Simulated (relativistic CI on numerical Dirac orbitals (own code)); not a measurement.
**Radial parameters of Po LXXIX**

Calculated at this level of theory: Dirac-Coulomb-Breit CI, orbitals from a KLI potential per configuration, model QED, unscaled Slater integrals (own radial code, finite nucleus).

Slater integrals F^k, G^k are unscaled and averaged over j, outside the closed core 1s2; ζ comes from projecting the Hamiltonian with its Breit term on Σ l·s of the shell.

- 2s²2p²: F^2(2p,2p) = 1.6408e+06, ζ(2p) = 1.4041e+07 cm⁻¹; <r>(2p) = 0.05662, <r^2>(2p) = 0.003932 (bohr units).
- 2s2p³: F^2(2p,2p) = 1.6399e+06, G^1(2s,2p) = 1.7916e+06, ζ(2p) = 1.4019e+07 cm⁻¹; <r>(2s) = 0.06267, <r^2>(2s) = 0.004701, <r>(2p) = 0.05665, <r^2>(2p) = 0.003937 (bohr units).
- 2p⁴: F^2(2p,2p) = 1.6381e+06, ζ(2p) = 1.3997e+07 cm⁻¹; <r>(2p) = 0.05671, <r^2>(2p) = 0.003945 (bohr units).

Averages of the first 10 configurations, taken without configuration mixing, which lowers the lowest level and can move excited configurations by several eV; other configurations of the list can lie among them:

```json
{"Configuration": "2s²2p²", "Parity": "even", "States": "15", "Average energy above the lowest level (eV)": "3457.0"}
{"Configuration": "2s2p³", "Parity": "odd", "States": "40", "Average energy above the lowest level (eV)": "5578.6"}
{"Configuration": "2p⁴", "Parity": "even", "States": "15", "Average energy above the lowest level (eV)": "7774.4"}
{"Configuration": "2s²2p3s", "Parity": "odd", "States": "12", "Average energy above the lowest level (eV)": "15876.2"}
{"Configuration": "2p³3s", "Parity": "odd", "States": "40", "Average energy above the lowest level (eV)": "20113.9"}
{"Configuration": "2p³3p", "Parity": "even", "States": "120", "Average energy above the lowest level (eV)": "20732.5"}
{"Configuration": "2s²2p3p", "Parity": "even", "States": "36", "Average energy above the lowest level (eV)": "16510.3"}
{"Configuration": "2p³3d", "Parity": "odd", "States": "200", "Average energy above the lowest level (eV)": "21194.6"}
{"Configuration": "2s²2p3d", "Parity": "odd", "States": "60", "Average energy above the lowest level (eV)": "16971.8"}
{"Configuration": "2s2p²3s", "Parity": "even", "States": "60", "Average energy above the lowest level (eV)": "17957.8"}
```

Timing: the run behind this needed 0.57 s on one thread (processor not recorded).
